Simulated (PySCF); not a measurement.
Isomers of C5H12Si, one GFN2-xTB conformer each. Single-point energies are computed at PBE0/pcSseg-1 (PySCF, gas phase, no added dispersion term), electronic only.

Task: Rank them by PBE0/pcSseg-1 energy, lowest first (kcal/mol).
A. `[CH3:1][CH2:2][CH:3]1[CH2:4][SiH2:5][CH2:6]1` with C1–C2–C3–C4 177°, C2–C3–C4–Si5 135°, C3–C4–Si5–C6 -10°, C4–Si5–C6–C3 10°, C2–C3–C6–Si5 -134°
B. `[CH2:1]=[CH:2][CH2:3][SiH2:4][CH2:5][CH3:6]` with C1–C2–C3–Si4 108°, C2–C3–Si4–C5 -58°, C3–Si4–C5–C6 -61°
C. `[CH3:1][C@@H:2]1[CH2:3][SiH2:4][C@@H:5]1[CH3:6]` with C1–C2–C3–Si4 -142°, C2–C3–Si4–C5 13°, C3–Si4–C5–C6 105°, C1–C2–C5–Si4 140°
D. `[CH2:1]1[CH2:2][CH2:3][SiH2:4][CH2:5][CH2:6]1` with C6–C1–C2–C3 69°, C1–C2–C3–Si4 -57°, C2–C3–Si4–C5 44°, C3–Si4–C5–C6 -44°

Result: D (0.0), A (20.3), B (21.1), C (22.0).

As drawn, the highest has a four-membered ring, which the lowest lacks. Neighbours under 2.5 kcal/mol apart (CCC1C[SiH2]C1 and C=CC[SiH2]CC; C=CC[SiH2]CC and C[C@@H]1C[SiH2][C@@H]1C) can change places with a better method, another conformer or zero-point energy. GFN2-xTB itself gives, in the same order: 0.0, 15.8, 29.5, 17.0. Both levels put the same isomer lowest; measured from each level's own lowest isomer, the values differ by up to 8.4 kcal/mol (C=CC[SiH2]CC: 29.5 against 21.1).

Task: Which frontier levels, dipoles and rotational constants go with these structures?

Result: 
```tsv
SMILES	HOMO (eV, PBE0/pcSseg-1)	LUMO (eV)	dipole (D)	A, B, C (MHz)
C1CC[SiH2]CC1	-7.73	1.23	0.62	3640, 2942, 1827
CCC1C[SiH2]C1	-7.83	0.52	0.27	6909, 1586, 1400
C=CC[SiH2]CC	-7.10	0.33	0.27	3444, 1899, 1427
C[C@@H]1C[SiH2][C@@H]1C	-7.49	0.53	0.28	3880, 2558, 1791
```

Task: As an exercise, what shares would exp(−E/RT) give at 2000 K from these electronic energies alone (no entropy, no degeneracies)?

Result: RT = 3.974 kcal/mol: C1CC[SiH2]CC1 98.5 %, CCC1C[SiH2]C1 0.6 %, C=CC[SiH2]CC 0.5 %, C[C@@H]1C[SiH2][C@@H]1C 0.4 %.

Time and hardware: 4 timed runs behind this (PBE0/pcSseg-1 NMR shielding; inputs of 18 atoms) took 20 to 76 s of wall time each, on one thread of Arm Neoverse N1 or Intel Xeon at 2.5 GHz (where recorded). Some hosts were shared with other jobs.
